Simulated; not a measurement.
The same redistribution along the group Mg, Zn, Cd.

Gas-phase electronic energies from the program, PBE0-D4/def2-TZVP geometries. CCSD(T)/CBS adds triple-zeta CCSD(T) − MP2 to the extrapolated MP2 energy (def2 sets, frozen cores). DFT in def2-TZVPP. B3LYP here is the variant with VWN-RPA as its local correlation; programs differ in this. def2 core potentials past Kr. For Br, Cd, Mg outer-core shells are correlated without core-valence functions, which leaves a few kJ/mol of doubt a bond. Scalar relativity is left out up to krypton. One conformer a species, not always the lowest.

```tsv
reaction	B3LYP-D4 (kJ/mol)	MP2/CBS(def2) (kJ/mol)	ωB97X-V (kJ/mol)
`C[O][Mg][Cl]` + `FB(F)Br` → `[F][Mg][Cl]` + `COB(F)Br`	-62	-63	-61
`C[O][Zn][Cl]` + `FB(F)Br` → `[F][Zn][Cl]` + `COB(F)Br`	-39	-43	-41
`C[O][Cd][Cl]` + `FB(F)Br` → `[F][Cd][Cl]` + `COB(F)Br`	-38	-38	-41
```

Q: Give the CCSD(T)/CBS values in the same order. (Best estimate.)

A: the program gave: -60, -43, -40 kJ/mol.

Largest T1 diagnostic: 0.016, for `[F][Zn][Cl]`.

Wall-clock times of runs on species here: PBE0-D4/def2-TZVP vibrational analysis (8 runs), 5.5 s to 1.8 min each. They ran on 2 to 4 threads of various AMD EPYC, Arm Neoverse and Intel Xeon processors (where recorded). Some shared hosts; development build.
